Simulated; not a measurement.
Species: P IV. Configuration: [He] 2s1 2p6 3s2 3d1 (not the ground configuration).

Method: non-relativistic Kohn-Sham, HCTH/407, spin-unpolarised, spherical densities, point nucleus; computed with a radial shooting solver on a logarithmic mesh with Libxc functionals.

Energy parts (eV):
part                      energy
total                  -9025.978
kinetic                 9010.569
electron-nucleus      -20875.179
Hartree                 3410.810
exchange-correlation    -572.178

Orbitals (lengths in bohr, moments of r in powers of bohr; <r^-3> diverges for s and p1/2; r(max) is where P^2 peaks; r(90%) holds 90 % of the orbital's charge):
orbital,occ.,eigenvalue (eV),<r^-3>,r(90%),r(max)
1s,2,-2150.230,-,0.186,0.06809
2s,1,-235.1049,-,0.792,0.4150
2p,6,-188.0602,67.22,0.771,0.3474
3s,2,-51.1892,-,2.32,1.396
3d,1,-25.5371,0.5506,3.09,1.592

The highest occupied level is 3d at -25.537 eV. The density falls to 0.001 e/bohr^3 at r = 3.36 bohr. The electron density at the nucleus is 2121 e/bohr^3. Virial ratio -V/T = 2.00171.

Cost: the run behind this took 0.08 s of wall time on one thread of Arm Neoverse N1. The host was shared with other jobs.
